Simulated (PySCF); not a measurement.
Run times: americium in dyall-v2z

Measured wall times of calculations with PySCF 2.14 in dyall-v2z (26s23p17d12f2g, 282 functions), with two-component X2C-1e, run from one Python driver. Hardware: 8 threads of Intel(R) Xeon(R) Platinum 8559C on a shared host, 24 GiB allowed. The two-electron integrals over 282 functions were computed once and kept in memory (15 CPU seconds with the set-up); the times below exclude them.

Launch command (the driver calls PySCF for each step listed in the task file):

```bash
OMP_NUM_THREADS=8 python sorun2.py TASK.json OUT
```

| species | step | iterations | wall time (s) |
| --- | --- | --- | --- |
| Am³⁺ [Rn] 5f6 | GHF, spin-free | 8 | 32 |
| Am³⁺ [Rn] 5f6 | GMP2 (32 electrons), spin-free |  | 62 |
| Am³⁺ [Rn] 5f6 | GHF, screened spin-orbit | 16 | 110 |
| Am³⁺ [Rn] 5f6 | GMP2 (32 electrons), screened spin-orbit |  | 7 |
| Am⁴⁺ [Rn] 5f5 | GHF, spin-free | 8 | 30 |
| Am⁴⁺ [Rn] 5f5 | GMP2 (31 electrons), spin-free |  | 7.2 |
| Am⁴⁺ [Rn] 5f5 | GHF, screened spin-orbit | 16 | 230 |
| Am⁴⁺ [Rn] 5f5 | GMP2 (31 electrons), screened spin-orbit |  | 7.6 |

Peak memory of the process: 7.6 GiB. Times on a shared host vary from run to run.
